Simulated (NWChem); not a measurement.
```tsv
	SMILES	formula	geometry optimised at
A	C[N](C)[Zr](<-[NH3])([F])([F])[F]	C2H9F3N2Zr	PBE-D3(BJ)/def2-SVP
B	[F][Al]([I])[I]	AlI2F	PBE-D3(BJ)/def2-SVP
C	[I][Sn][CH3]	CH3ISn, singlet	PBE0/def2-SVP
D	[Si](I)[SiH3]	Si2H3I, singlet	PBE0/def2-SVP
```

Rank by dipole moment, lowest first, as NWChem gives it at PBE0/STO-3G, non-relativistic. Flexible species stand in one conformer each, which need not be the lowest.

B (1.91 D), D (2.39 D), C (2.74 D), A (5.41 D)
